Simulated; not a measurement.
Results of a calculation; reference values are marked as such.
Fm, 100 electrons, occupied as [Rn] 5f12 7s2.

Code: a radial shooting solver on a logarithmic mesh with Libxc functionals. Model: scalar-relativistic Kohn-Sham, PBE, spin-polarised, spherical densities, point nucleus; open shells are filled with parallel spins first (spin-orbit coupling, left out, can overturn this in heavy ions).

Energy parts (eV):
part                       energy
total                  -945151.37
kinetic                1161657.12
electron-nucleus      -2439240.85
Hartree                 347424.80
exchange-correlation    -14992.43

Orbitals (lengths in bohr, moments of r in powers of bohr; r(90%) holds 90 % of the orbital's charge):
| orbital | occ. | eigenvalue (eV) | <r^4> | r(90%) | <r> |
|---|---|---|---|---|---|
| 1s up | 1 | -142993.9 | 1.227e-07 | 0.0224 | 0.01196 |
| 1s down | 1 | -142993.9 | 1.227e-07 | 0.0224 | 0.01196 |
| 2s up | 1 | -27628.72 | 0.00001610 | 0.0788 | 0.05020 |
| 2s down | 1 | -27628.71 | 0.00001610 | 0.0788 | 0.05020 |
| 2p up | 3 | -22143.59 | 0.00001625 | 0.0789 | 0.04811 |
| 2p down | 3 | -22143.58 | 0.00001625 | 0.0789 | 0.04811 |
| 3s up | 1 | -7154.695 | 0.0005670 | 0.191 | 0.1299 |
| 3s down | 1 | -7154.415 | 0.0005670 | 0.191 | 0.1299 |
| 3p up | 3 | -5662.973 | 0.0007310 | 0.204 | 0.1364 |
| 3p down | 3 | -5662.672 | 0.0007309 | 0.204 | 0.1364 |
| 3d up | 5 | -4546.014 | 0.0005720 | 0.193 | 0.1247 |
| 3d down | 5 | -4545.776 | 0.0005719 | 0.193 | 0.1247 |
| 4s up | 1 | -1907.086 | 0.01099 | 0.399 | 0.2790 |
| 4s down | 1 | -1906.907 | 0.01099 | 0.399 | 0.2790 |
| 4p up | 3 | -1422.343 | 0.01610 | 0.439 | 0.3047 |
| 4p down | 3 | -1422.198 | 0.01610 | 0.439 | 0.3047 |
| 4d up | 5 | -996.7785 | 0.01977 | 0.464 | 0.3149 |
| 4d down | 5 | -996.6143 | 0.01976 | 0.464 | 0.3149 |
| 4f up | 7 | -566.4294 | 0.02009 | 0.467 | 0.3047 |
| 4f down | 7 | -566.1629 | 0.02007 | 0.467 | 0.3047 |
| 5s up | 1 | -437.6205 | 0.1790 | 0.797 | 0.5662 |
| 5s down | 1 | -436.7923 | 0.1786 | 0.797 | 0.5659 |
| 5p up | 3 | -282.5857 | 0.3069 | 0.914 | 0.6435 |
| 5p down | 3 | -281.5280 | 0.3061 | 0.913 | 0.6431 |
| 5d up | 5 | -137.0578 | 0.5924 | 1.08 | 0.7435 |
| 5d down | 5 | -135.8399 | 0.5919 | 1.08 | 0.7431 |
| 5f up | 7 | -5.5072 | 6.243 | 1.81 | 1.117 |
| 5f down | 5 | -4.3694 | 7.232 | 1.85 | 1.133 |
| 6s up | 1 | -60.5617 | 4.415 | 1.78 | 1.249 |
| 6s down | 1 | -59.5176 | 4.479 | 1.79 | 1.253 |
| 6p up | 3 | -25.2371 | 13.22 | 2.34 | 1.606 |
| 6p down | 3 | -24.5286 | 13.65 | 2.36 | 1.616 |
| 7s up | 1 | -4.0876 | 458.1 | 5.71 | 3.831 |
| 7s down | 1 | -4.0046 | 477.3 | 5.77 | 3.870 |

The highest occupied level is 7s down at -4.005 eV. Spin moment in Bohr magnetons: 2. For comparison, the ionisation energy in NIST's Atomic Spectra Database is 6.5 eV (semi-empirical). In exact Kohn-Sham theory the highest level is minus the ionisation energy, but local and semilocal functionals leave it too shallow, through self-interaction and a potential that decays too fast; potentials with the right tail come closer. The density falls to 0.001 e/bohr^3 at r = 5.01 bohr. Summed over all electrons, <r^2> = 87.74 bohr^2, which gives a Langevin (diamagnetic) susceptibility term of -69.5 x 10^-6 cm^3/mol.

Timing: the calculation behind this needed 3.1 s of wall time on one thread (processor not recorded).
